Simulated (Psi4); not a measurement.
H$_{6}$AlN (SMILES N.[AlH3]), singlet, at a GFN2-xTB geometry (such geometries of metal compounds can be far from the true shape). Base run: CCSD(T)/def2-SVP run with Psi4.

The Psi4 input:
```
memory 2 GB

molecule mol {
0 1
  Al   -0.643903   -0.123823    0.469415
  H     0.102186   -0.785350    1.682423
  H    -1.098604    1.373046    0.604630
  H    -1.442975   -1.056794   -0.508696
  N     0.994967    0.191333   -0.725347
  H     0.721601    0.631435   -1.601314
  H     1.456499   -0.689530   -0.941692
  H     1.667259    0.797562   -0.260322
}

set basis def2-svp
set reference rhf
set freeze_core true

energy('ccsd(t)')
print_variables()
```

Q: The base was run again with changes. Order these runs by total energy, lowest first: method = mp3 | method = mp4 | method = ccsd.

A: method = mp4 (ΔE vs base (mEh) 2.041), method = ccsd (ΔE vs base (mEh) 5.727), method = mp3 (ΔE vs base (mEh) 13.035)
